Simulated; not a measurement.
Results of a calculation; reference values are marked as such.
Species: F I. Configuration: [He] 2s2 2p4.75 3s0.25 (fractional occupations, a model configuration). Code: a radial shooting solver on a logarithmic mesh with Libxc functionals. Model: scalar-relativistic Kohn-Sham, r2SCAN, spin-polarised, spherical densities, finite nucleus; open shells are filled with parallel spins first; meta-GGA in the generalised Kohn-Sham scheme; Fermi nuclear charge, rms radius 2.8976 fm.

Normalised radial functions P(r) = r R(r), r in bohr:

r,1s up,2p up
0.02398,1.0027,0.0115
0.02725,1.1064,0.0146
0.03122,1.2230,0.0188
0.03548,1.3377,0.0238
0.04065,1.4631,0.0306
0.0462,1.5822,0.0385
0.05294,1.7069,0.0491
0.06016,1.8190,0.0615
0.06893,1.9279,0.0777
0.07834,2.0159,0.0964
0.08975,2.0883,0.1206
0.1028,2.1328,0.1500
0.1169,2.1437,0.1828
0.1339,2.1174,0.2240
0.1522,2.0538,0.2689
0.1744,1.9435,0.3234
0.1982,1.8010,0.3809
0.227,1.6133,0.4481
0.258,1.4099,0.5164
0.2956,1.1766,0.5929
0.336,0.9537,0.6660
0.3849,0.7276,0.7413
0.4375,0.5367,0.8063
0.5012,0.3674,0.8652
0.5697,0.2418,0.9062
0.6527,0.1436,0.9297
0.7418,0.0810,0.9303
0.8499,0.0400,0.9068
0.9659,0.0186,0.8625
1.107,0.0072,0.7943
1.258,0.0026,0.7140
1.441,0.0008,0.6170
1.651,0.0002,0.5140
1.876,0.0000,0.4172
2.15,0.0000,0.3203
2.443,0.0000,0.2389
2.799,0.0000,0.1662
3.181,0.0000,0.1119
3.645,0.0000,0.0688
4.143,0.0000,0.0404
4.746,0.0000,0.0211
5.394,0.0000,0.0127
6.18,0.0000,0.0060
7.024,0.0000,0.0023
8.047,0.0000,0.0008
9.146,0.0000,0.0003
10.48,0.0000,0.0001
11.91,0.0000,0.0000
13.64,0.0000,0.0000
15.51,0.0000,0.0000
17.77,0.0000,0.0000
20.19,0.0000,0.0000
23.13,0.0000,0.0000

1s up: eigenvalue -673.66 eV, 0 radial nodes, <r> = 0.176 bohr, 90 % of the charge inside 0.315 bohr. 2p up: eigenvalue -15.619 eV, 0 radial nodes, <r> = 1.04 bohr, 90 % of the charge inside 1.81 bohr.

Time and hardware: the calculation behind this took 0.24 s of wall time on one thread of Arm Neoverse V2. The host was shared with other jobs.
